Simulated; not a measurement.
Results of a calculation; reference values are marked as such.
Th II, 89 electrons, occupied as [Rn] 6d1 7s2. Level of theory: Dirac Kohn-Sham, BLYP, spin-unpolarised, spherical densities, point nucleus; open shells are shared between the two j in proportion to 2j + 1; speed of light set to 13703.6 atomic units (100 times the physical value, a model run) (a radial shooting solver on a logarithmic mesh with Libxc functionals).

Radial electron density D(r) = 4 pi r^2 rho(r):

```
   r/bohr * D(r) (the largest magnitude, 167, reaches the edge; | marks zero)
 0.002045 |     *
 0.002839 |          *
 0.003941 |                *
 0.005428 |                       *
 0.007534 |                               *
  0.01038 |                                     *
   0.0144 |                                     *
  0.01999 |                                   *
  0.02754 |                                     *
  0.03822 |                                                *
  0.05264 |                                                      *
  0.07307 |                                                *
   0.1014 |                                                *
   0.1397 |                                                   *
   0.1939 |                                     *
   0.2671 |                                   *
   0.3707 |                                  *
   0.5146 |               *
   0.7087 |           *
   0.9839 |      *
    1.355 |  *
    1.881 | *
    2.611 |*
    3.596 *
    4.991 *
    6.874 *
    9.542 *
```

D(r) has 4 maxima, at r = 0.0126, 0.0518, 0.130, 0.313 bohr, and minima at 0.0215, 0.0864, 0.228 bohr, inside which lie 1.91, 11.47, 30.67 electrons.

The calculation behind this took 0.24 s of wall time on one thread (processor not recorded).
